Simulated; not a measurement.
Reactions of CH6AlNOSi, SMILES `O=C[N]([AlH2])[SiH3]`.

Computed with an electronic-structure code on PBE0-D4/def2-TZVP structures; ΔE is electronic, products minus reactants. CCSD(T)/CBS adds triple-zeta CCSD(T) − MP2 to the extrapolated MP2 energy (def2 sets, frozen cores). This one scheme is used for every species, atoms too. Functionals use def2-TZVPP. Open shells (•) are unrestricted, without spin–orbit coupling. Spin–orbit coupling would lower the free atoms: a little for Al, C, O, Si. Bonds to Ga, Se are less sure, by a few kJ/mol each and by 10 to 20 or more in all where they break to atoms, as the def2 sets lack core-valence functions. Scalar relativity is left out up to krypton. Each species was taken in one conformer, which may not be the lowest. Close contacts that the SMILES don't draw, and that count in the energies: H···Al 1.95 Å in `CB[NH][AlH2]`.

```
                                                                           reaction  CCSD/CBS(def2) (kJ/mol)  B2PLYP (kJ/mol)  PBE-D4 (kJ/mol)  HF/CBS(def2) (kJ/mol)  CCSD(T)/CBS(def2) (kJ/mol)
               `O=C[N]([AlH2])[SiH3]` + `CC(N)O` → `CC(O)NC=O` + `[AlH2][NH][SiH3]`                      -10              -14              -12                    -18                          -9
                         `O=C[N]([AlH2])[SiH3]` + H–F → `O=CF` + `[AlH2][NH][SiH3]`                       27               17               22                      5                          30
                           `O=C[N]([AlH2])[SiH3]` → Al• + C• + 6 H• + N• + O• + Si•                     3761             3781             3872                   2721                        3824
                   `O=C[N]([AlH2])[SiH3]` + `C[SeH]` → `C[Se][AlH2]` + `O=CN[SiH3]`                      -32              -31              -38                    -34                         -31
                         `O=C[N]([AlH2])[SiH3]` + H₂S → `[AlH2][SH]` + `O=CN[SiH3]`                      -29              -31              -35                    -36                         -27
                                   `O=C[N]([AlH2])[SiH3]` → `C=[N][Al]([OH])[SiH3]`                      -42              -36              -36                    -27                         -39
           `O=C[N]([AlH2])[SiH3]` + `[OH][GaH2]` → `[AlH2][O][GaH2]` + `O=CN[SiH3]`                      -63              -68              -55                    -83                         -59
`O=C[N]([AlH2])[SiH3]` + `[SiH3]N[SiH3]` → `[AlH2][N]([SiH3])[SiH3]` + `O=CN[SiH3]`                      -14              -14              -18                    -13                         -15
              `O=C[N]([AlH2])[SiH3]` + `C=C=C=N` → `C=C=C=[N][AlH2]` + `O=CN[SiH3]`                      -22              -32              -28                    -38                         -20
                     `O=C[N]([AlH2])[SiH3]` + `CBN` → `CB[NH][AlH2]` + `O=CN[SiH3]`                       16               18               10                     22                          16
```

Largest T1 diagnostic: 0.018, for Al•.

Wall times of runs on species here (2 to 13 atoms): PBE-D4/def2-TZVPP single point (20 runs), 0.2 to 3.6 s each on 2 to 4 threads; PBE0-D4/def2-TZVPP single point (20 runs), 0.15 to 4.3 s each on 2 to 4 threads; PBE0-D4/def2-TZVP relaxation (20 runs), 0.6 s to 2.2 min each on 2 to 4 threads; CCSD(T)/def2-TZVPP single point (20 runs), 0.25 s to 6.8 min each on 2 to 4 threads, plus one NVIDIA H100 GPU for 2 of the runs; PBE0-D4/def2-TZVP vibrational analysis (17 runs), 1.2 s to 2.8 min each on 2 to 4 threads. They ran on various Arm Neoverse and Intel Xeon processors (where recorded). Some hosts and some GPUs were shared, so the times are rough. The program was a development build.
